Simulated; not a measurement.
Reactions of `[CH3][InH][CH2]F`.

Calculated with an electronic-structure code (gas phase, PBE0-D4/def2-TZVP geometries, no zero-point term in ΔE). CBS: MP2 limit from def2 TZ/QZ plus the TZ coupled-cluster correction, frozen cores. This one scheme is used for every species, atoms too. DFT in def2-TZVPP. B3LYP here is the variant with VWN-RPA as its local correlation; programs differ in this. Open shells (•) are unrestricted, without spin–orbit coupling. Spin–orbit coupling would lower the free atoms: a little for F. Elements past krypton have def2 core potentials. For Br, Ge, In outer-core shells are correlated without core-valence functions, so the limit isn't a true one: a few kJ/mol of doubt a bond, and 10 to 20 or more in all where bonds break to atoms. Scalar relativity is left out up to krypton. One conformer a species, not always the lowest. Close contacts that the SMILES don't draw, and that count in the energies: O···B 1.67 Å in `BC(O)CC`.

```csv
reaction,PBE0-D4 (kJ/mol),r2SCAN-D4 (kJ/mol),ωB97M-V (kJ/mol),B3LYP-D4 (kJ/mol),CCSD(T)/CBS(def2) (kJ/mol)
`[CH3][InH][CH2]F` + `BC(O)CC` → `[BH2][InH][CH2]F` + `CCC(C)O`,31,33,33,26,26
`[CH3][InH][CH2]F` → `[CH2][InH][CH3]`• + F•,438,432,449,438,447
`[CH3][InH][CH2]F` + `C=C=CO` → `C=C=C[O][InH][CH3]` + `CF`,-97,-107,-96,-99,-111
`[CH3][InH][CH2]F` + `[OH][GeH2][SiH](O)O` → `F[CH2][InH2]` + `CO[SiH](O)[GeH2][OH]`,76,77,76,71,84
`[CH3][InH][CH2]F` + HBr → `[CH3][InH][Br]` + `CF`,-195,-197,-192,-194,-197
`[CH3][InH][CH2]F` + `N=CO` → `O/C=N/CF` + `[CH3][InH2]`,-9,-8,-6,-6,1
```

Largest T1 diagnostic: 0.015, for `C=C=C[O][InH][CH3]`.

Wall-clock times of runs on species here (2 to 15 atoms): PBE0-D4/def2-TZVPP single point (16 runs), 0.5 to 8.1 s each on 2 to 4 threads, plus one NVIDIA H100 GPU for 2 of the runs; PBE0-D4/def2-TZVP vibrational analysis (11 runs), 3.5 s to 2.2 min each on 2 to 4 threads, plus one NVIDIA H100 GPU for one of the runs. They ran on various AMD EPYC, Arm Neoverse and Intel Xeon processors (where recorded). Some hosts and some GPUs were shared with other jobs. The program was a development build.
